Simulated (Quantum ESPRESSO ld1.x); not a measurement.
Question: These are the eigenvalues of the occupied orbitals of an atom or ion with whole-number occupations (eV). Method: Dirac Kohn-Sham, BLYP, spin-unpolarised, spherical densities, point nucleus; computed with ld1.x of Quantum ESPRESSO 7.5.

| orbital | eigenvalue |
|---|---|
| 1s1/2 | -136497 |
| 2s1/2 | -26947.4 |
| 2p1/2 | -26060.8 |
| 2p3/2 | -20783.2 |
| 3s1/2 | -7672.88 |
| 3p1/2 | -7273.18 |
| 3p3/2 | -6032.77 |
| 3d3/2 | -5422.75 |
| 3d5/2 | -5180.64 |
| 4s1/2 | -2726.80 |
| 4p1/2 | -2543.54 |
| 4p3/2 | -2202.98 |
| 4d3/2 | -1918.36 |
| 4d5/2 | -1856.38 |
| 4f5/2 | -1482.90 |
| 4f7/2 | -1465.43 |
| 5s1/2 | -1288.64 |
| 5p1/2 | -1208.83 |
| 5p3/2 | -1099.43 |

Which element is it, and in what charge state? The configuration may be excited. Open shells, if any, are shared by 2j + 1.

Answer: Z = 98, californium, charge +33: Cf33+ in [Kr] 4d10 4f14 5s2 5p3. The list shows which subshells hold electrons but not how many an open one holds; the 1s level, -5016.2 hartree, gives Z - s = 100.2 by -(Z - s)^2/2, which with screening and relativity narrows Z to a few neighbours, and the depths of the outer levels then fix element, charge and occupations together.

The calculation behind this needed 0.78 s of wall time on one thread (processor not recorded).
